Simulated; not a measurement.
Relaxation of TiCl2(OH)2 (start shape: square planar, trans Cl/O, Cl/O). Method: PBE0/def2-TZVP, restricted.

Input:
```yaml
crystal:
  periodic: [false, false, false]
  atoms:
    - { symbol: Ti, position_ang: [0.3387, 0.3387, 0.0] }
    - { symbol: Cl, position_ang: [3.0423, 0.3387, 0.0] }
    - { symbol: Cl, position_ang: [0.3387, 3.0423, 0.0] }
    - { symbol: O, position_ang: [-1.9935, 0.3387, 0.0] }
    - { symbol: H, position_ang: [-2.4034, 0.3387, -0.8791] }
    - { symbol: O, position_ang: [0.3387, -1.9935, 0.0] }
    - { symbol: H, position_ang: [0.3387, -2.4034, 0.8791] }
basis:
  gaussian: { orbitals: def2-TZVP }
hamiltonian:
  xc: pbe0
magnetization:
  spin_polarized: false
relax:
  f_tol: 0.004
  max_steps: 150
  escape_saddle: false
```

Output:

```
[...]
these checks for a lower state are left out or cut short: starts, cluster_reference, orbital_swaps, neighbouring_geometries, increment
integrals: 0.15 GiB planned
1392 factors; their error is unknown
mean field: 1.28 GiB planned
mean field -52278.57608409 eV, -1921.2022353986 hartree, gradient 2.5e-5 eV, S^2 0.000000; 0 other end points of the search recorded, 0 dependent functions left out
the calculation of the forces begins
reference -52278.57611954 eV, -1921.2022367015 hartree; 37, 37 occupied and 156, 156 virtual orbitals, 1392 factors
relax step  12: F+E_penalty+E_count = -52278.57608409 eV  Δ(F+E_penalty+E_count) = -6.780e-3 eV  max|allowed force component| = 1.524e-1 eV/Å  Δτ_max = 0.0543 Å  (33 SCF iters, accepted)
these checks for a lower state are left out or cut short: starts, cluster_reference, orbital_swaps, neighbouring_geometries, increment
integrals: 0.15 GiB planned
1392 factors; their error is unknown
mean field: 1.28 GiB planned
mean field -52278.59475998 eV, -1921.2029217248 hartree, gradient 8.8e-6 eV, S^2 0.000000; 0 other end points of the search recorded, 0 dependent functions left out
the calculation of the forces begins
reference -52278.59479551 eV, -1921.2029230306 hartree; 37, 37 occupied and 156, 156 virtual orbitals, 1392 factors
relax step  13: F+E_penalty+E_count = -52278.59475998 eV  Δ(F+E_penalty+E_count) = -1.868e-2 eV  max|allowed force component| = 3.092e-1 eV/Å  Δτ_max = 0.1464 Å  (39 SCF iters, accepted)
these checks for a lower state are left out or cut short: starts, cluster_reference, orbital_swaps, neighbouring_geometries, increment
integrals: 0.15 GiB planned
1392 factors; their error is unknown
mean field: 1.28 GiB planned
mean field evaluation 128: about -52278.6016 eV, gradient 2.5e-1 eV
mean field -52278.60169660 eV, -1921.2031766411 hartree, gradient 9.3e-6 eV, S^2 0.000000; 0 other end points of the search recorded, 0 dependent functions left out
the calculation of the forces begins
reference -52278.60173214 eV, -1921.2031779471 hartree; 37, 37 occupied and 156, 156 virtual orbitals, 1392 factors
relax step  14: F+E_penalty+E_count = -52278.60169660 eV  Δ(F+E_penalty+E_count) = -6.937e-3 eV  max|allowed force component| = 1.697e-1 eV/Å  Δτ_max = 0.0515 Å  (34 SCF iters, accepted)
these checks for a lower state are left out or cut short: starts, cluster_reference, orbital_swaps, neighbouring_geometries, increment
integrals: 0.15 GiB planned
1392 factors; their error is unknown
mean field: 1.28 GiB planned
mean field -52278.52737996 eV, -1921.2004455551 hartree, gradient 2.2e-5 eV, S^2 0.000000; 0 other end points of the search recorded, 0 dependent functions left out
the calculation of the forces begins
reference -52278.52741571 eV, -1921.2004468686 hartree; 37, 37 occupied and 156, 156 virtual orbitals, 1392 factors
relax step  15: F+E_penalty+E_count = -52278.52737996 eV  Δ(F+E_penalty+E_count) = +7.432e-2 eV  max|allowed force component| = 1.259e0 eV/Å  Δτ_max = 0.1172 Å  (39 SCF iters, rejected (line search))
these checks for a lower state are left out or cut short: starts, cluster_reference, orbital_swaps, neighbouring_geometries, increment
integrals: 0.15 GiB planned
1392 factors; their error is unknown
mean field: 1.28 GiB planned
mean field -52278.60714289 eV, -1921.2033767887 hartree, gradient 2.4e-5 eV, S^2 0.000000; 0 other end points of the search recorded, 0 dependent functions left out
the calculation of the forces begins
reference -52278.60717848 eV, -1921.2033780964 hartree; 37, 37 occupied and 156, 156 virtual orbitals, 1392 factors
relax step  16: F+E_penalty+E_count = -52278.60714289 eV  Δ(F+E_penalty+E_count) = -5.446e-3 eV  max|allowed force component| = 6.227e-2 eV/Å  Δτ_max = 0.0586 Å  (33 SCF iters, accepted)
these checks for a lower state are left out or cut short: starts, cluster_reference, orbital_swaps, neighbouring_geometries, increment
integrals: 0.15 GiB planned
1392 factors; their error is unknown
mean field: 1.28 GiB planned
mean field -52278.60844270 eV, -1921.2034245556 hartree, gradient 9.5e-6 eV, S^2 0.000000; 0 other end points of the search recorded, 0 dependent functions left out
the calculation of the forces begins
reference -52278.60847827 eV, -1921.2034258630 hartree; 37, 37 occupied and 156, 156 virtual orbitals, 1392 factors
relax step  17: F+E_penalty+E_count = -52278.60844270 eV  Δ(F+E_penalty+E_count) = -1.300e-3 eV  max|allowed force component| = 7.062e-3 eV/Å  Δτ_max = 0.0368 Å  (33 SCF iters, accepted)
these checks for a lower state are left out or cut short: starts, cluster_reference, orbital_swaps, neighbouring_geometries, increment
integrals: 0.15 GiB planned
1392 factors; their error is unknown
mean field: 1.28 GiB planned
mean field evaluation 160: about -52278.6086 eV, gradient 1.2e-5 eV
mean field -52278.60855277 eV, -1921.2034286007 hartree, gradient 1.2e-5 eV, S^2 0.000000; 0 other end points of the search recorded, 0 dependent functions left out
the calculation of the forces begins
reference -52278.60858834 eV, -1921.2034299080 hartree; 37, 37 occupied and 156, 156 virtual orbitals, 1392 factors
relax step  18: F+E_penalty+E_count = -52278.60855277 eV  Δ(F+E_penalty+E_count) = -1.101e-4 eV  max|allowed force component| = 2.597e-2 eV/Å  Δτ_max = 0.0212 Å  (33 SCF iters, accepted)
these checks for a lower state are left out or cut short: starts, cluster_reference, orbital_swaps, neighbouring_geometries, increment
integrals: 0.15 GiB planned
1392 factors; their error is unknown
mean field: 1.28 GiB planned
mean field -52278.60851377 eV, -1921.2034271674 hartree, gradient 2.2e-5 eV, S^2 0.000000; 0 other end points of the search recorded, 0 dependent functions left out
the calculation of the forces begins
reference -52278.60854935 eV, -1921.2034284750 hartree; 37, 37 occupied and 156, 156 virtual orbitals, 1392 factors
relax step  19: F+E_penalty+E_count = -52278.60851377 eV  Δ(F+E_penalty+E_count) = +3.900e-5 eV  max|allowed force component| = 1.817e-2 eV/Å  Δτ_max = 0.0071 Å  (35 SCF iters, rejected (line search))
these checks for a lower state are left out or cut short: starts, cluster_reference, orbital_swaps, neighbouring_geometries, increment
integrals: 0.15 GiB planned
1392 factors; their error is unknown
mean field: 1.28 GiB planned
mean field -52278.60858428 eV, -1921.2034297586 hartree, gradient 2.2e-5 eV, S^2 0.000000; 0 other end points of the search recorded, 0 dependent functions left out
the calculation of the forces begins
reference -52278.60861985 eV, -1921.2034310657 hartree; 37, 37 occupied and 156, 156 virtual orbitals, 1392 factors
relax step  20: F+E_penalty+E_count = -52278.60858428 eV  Δ(F+E_penalty+E_count) = -3.151e-5 eV  max|allowed force component| = 1.490e-2 eV/Å  Δτ_max = 0.0024 Å  (36 SCF iters, accepted)
these checks for a lower state are left out or cut short: starts, cluster_reference, orbital_swaps, neighbouring_geometries, increment
integrals: 0.15 GiB planned
1392 factors; their error is unknown
mean field: 1.28 GiB planned
mean field -52278.60859372 eV, -1921.2034301055 hartree, gradient 2.5e-5 eV, S^2 0.000000; 0 other end points of the search recorded, 0 dependent functions left out
the calculation of the forces begins
reference -52278.60862929 eV, -1921.2034314127 hartree; 37, 37 occupied and 156, 156 virtual orbitals, 1392 factors
relax step  21: F+E_penalty+E_count = -52278.60859372 eV  Δ(F+E_penalty+E_count) = -9.439e-6 eV  max|allowed force component| = 2.582e-4 eV/Å  Δτ_max = 0.0006 Å  (25 SCF iters, accepted)
integrals: 0.15 GiB planned
1392 factors; their error is unknown
mean field: 1.28 GiB planned
mean field evaluation 192: about -52278.4026 eV, gradient 7.4e-2 eV
mean field -52278.60859372 eV, -1921.2034301055 hartree, gradient 2.4e-5 eV, S^2 0.000000; 1 other end points of the search recorded, 0 dependent functions left out
the calculation of the forces begins
reference -52278.60862929 eV, -1921.2034314127 hartree; 37, 37 occupied and 156, 156 virtual orbitals, 1392 factors
Total energy: -52278.60862929 eV, -1921.2034314127 hartree
Atom 0 at     0.127010     0.127008    -0.000019 Å, force    -0.000038    -0.000070     0.000200 eV/Å
Atom 1 at     1.821466     0.266860    -1.395200 Å, force    -0.000076    -0.000061     0.000048 eV/Å
Atom 2 at     0.266862     1.821410     1.395221 Å, force    -0.000036     0.000016    -0.000089 eV/Å
Atom 3 at    -1.404653     0.177604    -0.881565 Å, force     0.000127    -0.000121     0.000073 eV/Å
Atom 4 at    -1.809820     0.821742    -1.466563 Å, force    -0.000049     0.000180    -0.000087 eV/Å
Atom 5 at     0.177579    -1.404622     0.881591 Å, force    -0.000119     0.000097    -0.000258 eV/Å
Atom 6 at     0.821756    -1.809803     1.466535 Å, force     0.000191    -0.000042     0.000114 eV/Å
Dipole moment:    -0.114120    -0.114139    -0.000048 e Å
```

Vibrations at the relaxed geometry, end of the output:

```
the calculation of the forces begins
reference -52278.60856304 eV, -1921.2034289781 hartree; 37, 37 occupied and 156, 156 virtual orbitals, 1392 factors
Total energy: -52278.60862591 eV, -1921.2034312884 hartree
Atom 0 at     0.127010     0.127008    -0.000019 Å, force    -0.000052    -0.000088     0.000201 eV/Å
Atom 1 at     1.821466     0.266860    -1.395200 Å, force    -0.000035    -0.000088    -0.000019 eV/Å
Atom 2 at     0.266862     1.821410     1.395221 Å, force    -0.000063     0.000058    -0.000021 eV/Å
Atom 3 at    -1.404653     0.177604    -0.881565 Å, force     0.000131    -0.000139     0.000077 eV/Å
Atom 4 at    -1.809819     0.821742    -1.466563 Å, force    -0.000034     0.000180    -0.000077 eV/Å
Atom 5 at     0.177579    -1.404622     0.881591 Å, force    -0.000142     0.000106    -0.000268 eV/Å
Atom 6 at     0.821756    -1.809803     1.466535 Å, force     0.000195    -0.000029     0.000108 eV/Å
Dipole moment:    -0.114120    -0.114138    -0.000048 e Å
Vibrations: 119.33 125.77 151.15 172.98 223.86 237.77 255.94 368.43 419.58 459.69 482.79 784.05 831.22 3905.86 3910.07 cm⁻¹, zero-point energy 0.771707 eV
```

Outcome: the intended bonds are there, in a shape that is tetrahedral; minimum. Bonds are judged by distance (1.2 times the sum of covalent radii, 1.32 for bridging hydrogen, 1.5 where pieces are held stiffly; atoms across a flat four-ring of two O, N, S or halogen bridges, and doubly bridged s-block atoms, are not joined).
